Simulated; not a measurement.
Program: an electronic-structure code.

input.yaml

```yaml
crystal:
  lattice:
    - [5.048742, 0.0, 0.0]
    - [0.0, 5.048742, 0.0]
    - [0.0, 0.0, 16.835561]
  atoms:
    - { symbol: H, position: [0.4277868, 0.0, 0.0593981] }
    - { symbol: H, position: [0.0722132, 0.0, 0.0593981] }
    - { symbol: H, position: [0.9277868, 0.0, 0.0593981] }
    - { symbol: H, position: [0.5722132, 0.0, 0.0593981] }
    - { symbol: H, position: [0.4277868, 0.5, 0.0593981] }
    - { symbol: H, position: [0.0722132, 0.5, 0.0593981] }
    - { symbol: H, position: [0.9277868, 0.5, 0.0593981] }
    - { symbol: H, position: [0.5722132, 0.5, 0.0593981] }
    - { symbol: C, position: [0.25, 0.0, 0.097098] }
    - { symbol: C, position: [0.75, 0.0, 0.097098] }
    - { symbol: C, position: [0.25, 0.5, 0.097098] }
    - { symbol: C, position: [0.75, 0.5, 0.097098] }
    - { symbol: C, position: [0.25, 0.25, 0.1501108] }
    - { symbol: C, position: [0.75, 0.25, 0.1501108] }
    - { symbol: C, position: [0.25, 0.75, 0.1501108] }
    - { symbol: C, position: [0.75, 0.75, 0.1501108] }
    - { symbol: C, position: [0.0, 0.25, 0.2031236] }
    - { symbol: C, position: [0.5, 0.25, 0.2031236] }
    - { symbol: C, position: [0.0, 0.75, 0.2031236] }
    - { symbol: C, position: [0.5, 0.75, 0.2031236] }
    - { symbol: C, position: [0.0, 0.0, 0.2561364] }
    - { symbol: C, position: [0.5, 0.0, 0.2561364] }
    - { symbol: C, position: [0.0, 0.5, 0.2561364] }
    - { symbol: C, position: [0.5, 0.5, 0.2561364] }
    - { symbol: C, position: [0.25, 0.0969069, 0.3067733] }
    - { symbol: C, position: [0.75, 0.0969069, 0.3067733] }
    - { symbol: C, position: [0.25, 0.4030931, 0.28539] }
    - { symbol: C, position: [0.75, 0.4030931, 0.28539] }
    - { symbol: H, position: [0.25, 0.4791182, 0.3466211] }
    - { symbol: H, position: [0.75, 0.4791182, 0.3466211] }
    - { symbol: Si, position: [0.2775325, 0.228132, 0.4618534] }
    - { symbol: F, position: [0.3936524, 0.4953694, 0.4309973] }
    - { symbol: F, position: [-0.0117128, 0.1951362, 0.4309973] }
    - { symbol: F, position: [0.4507809, -0.0058264, 0.4309973] }
    - { symbol: F, position: [0.2775325, 0.228132, 0.5545144] }
basis:
  ecutwfc: 420.0
kpoints:
  mp_grid: { grid: [2, 2, 1] }
hamiltonian:
  xc: pbesol
  pseudopotentials: { kind: paw, paw: { folder: soft_1 } }
scf:
  occupations: { method: fermi_dirac, width: 0.05 }
  lower_state_search: "off"
  max_iter: 71
neb:
  images: 3
  f_tol: 0.05
  max_iterations: 8
  order_check: false
  constraints: [{ sites: [0, 1, 2, 3, 4, 5, 6, 7, 8, 9, 10, 11, 12, 13, 14, 15] }]
  final_atoms:
    - { symbol: H, position: [0.4277868832, 0.0, 0.0593980801] }
    - { symbol: H, position: [0.0722131581, 0.0, 0.0593980801] }
    - { symbol: H, position: [0.9277869246, 0.0, 0.0593980801] }
    - { symbol: H, position: [0.5722131995, 0.0, 0.0593980801] }
    - { symbol: H, position: [0.4277868832, 0.5000000414, 0.0593980801] }
    - { symbol: H, position: [0.0722131581, 0.5000000414, 0.0593980801] }
    - { symbol: H, position: [0.9277869246, 0.5000000414, 0.0593980801] }
    - { symbol: H, position: [0.5722131995, 0.5000000414, 0.0593980801] }
    - { symbol: C, position: [0.2500000207, 0.0, 0.0970980415] }
    - { symbol: C, position: [0.750000062, 0.0, 0.0970980415] }
    - { symbol: C, position: [0.2500000207, 0.5000000414, 0.0970980415] }
    - { symbol: C, position: [0.750000062, 0.5000000414, 0.0970980415] }
    - { symbol: C, position: [0.2500000207, 0.2500000207, 0.1501108279] }
    - { symbol: C, position: [0.750000062, 0.2500000207, 0.1501108279] }
    - { symbol: C, position: [0.2500000207, 0.750000062, 0.1501108279] }
    - { symbol: C, position: [0.750000062, 0.750000062, 0.1501108279] }
    - { symbol: C, position: [0.0, 0.2500000207, 0.2031236144] }
    - { symbol: C, position: [0.5000000414, 0.2500000207, 0.2031236144] }
    - { symbol: C, position: [0.0, 0.750000062, 0.2031236144] }
    - { symbol: C, position: [0.5000000414, 0.750000062, 0.2031236144] }
    - { symbol: C, position: [0.0, 0.0, 0.2561364008] }
    - { symbol: C, position: [0.5000000414, 0.0, 0.2561364008] }
    - { symbol: C, position: [0.0, 0.5000000414, 0.2561364008] }
    - { symbol: C, position: [0.5000000414, 0.5000000414, 0.2561364008] }
    - { symbol: C, position: [0.2500000207, 0.0969068991, 0.306773264] }
    - { symbol: C, position: [0.750000062, 0.0969068991, 0.306773264] }
    - { symbol: C, position: [0.2500000207, 0.4030931423, 0.2853899552] }
    - { symbol: C, position: [0.750000062, 0.4030931423, 0.2853899552] }
    - { symbol: H, position: [0.2500000207, 0.4791182382, 0.3466210989] }
    - { symbol: H, position: [0.750000062, 0.4791182382, 0.3466210989] }
    - { symbol: Si, position: [0.2500000207, 0.2500000207, 0.4101770446] }
    - { symbol: F, position: [0.4166667011, -0.3149522633, 0.3282076941] }
    - { symbol: F, position: [-0.0392452385, 0.2170042795, 0.4529127752] }
    - { symbol: F, position: [0.4232484784, 0.0160416679, 0.4529127752] }
    - { symbol: F, position: [0.2500000207, 0.2500000207, 0.5147176655] }
  optimiser: quickmin
```

Run as:

```bash
$ dft run input.yaml --threads 1 --pin off --max-ram 3072MiB --backend cpu --events-out ev --progress --plain --runs-dir out
```

Does this input run?

The input was rejected before any iteration.

```
Error: YAML parse error: error: line 95 column 14: unknown variant `quickmin`, expected one of quadratic_models, fire, lbfgs
  --> <input>:95:14
   |
93 |     - { symbol: F, position: [0.4232484784, 0.0160416679, 0.4529127752] }
94 |     - { symbol: F, position: [0.2500000207, 0.2500000207, 0.5147176655] }
95 |   optimiser: quickmin
   |              ^ unknown variant `quickmin`, expected one of quadratic_models, fire, lbfgs
96 | checkpoint: { write: ck, compress: false, write_wavefunctions: false, write_ev…
```

Cost: the PBEsol path search behind this (35 atoms in its input) lasted 0.03 s of wall time on one thread of Arm Neoverse V1. The host was shared, and the program was a development build.
